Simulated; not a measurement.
Values are calculated unless marked as measured or tabulated.
All-electron atom: Og in [Rn] 5f14 6d10 7s2 7p6 (a chosen configuration; the ground configuration is not known). Code: a radial shooting solver on a logarithmic mesh with Libxc functionals. Model: scalar-relativistic Kohn-Sham, SCAN, spin-polarised, spherical densities, finite nucleus; meta-GGA in the generalised Kohn-Sham scheme; Fermi nuclear charge, rms radius 6.14 fm (estimated from 0.836 A^(1/3) + 0.57 fm).

X-ray form factor f0, the Fourier transform of the density (f0(0) = 118):

sin(theta)/lambda (1/angstrom)  f0 (electrons)
0.05                                   116.283
0.1                                    111.874
0.15                                   106.245
0.2                                    100.493
0.25                                    95.058
0.3                                     90.008
0.4                                     80.921
0.5                                     73.042
0.6                                     66.294
0.8                                     55.608
1                                       47.609
1.25                                    40.177
1.5                                     34.739
2                                       26.969

Cost: the calculation behind this needed 0.49 s of wall time on one thread of Arm Neoverse N1. The host was shared, so the time is rough.
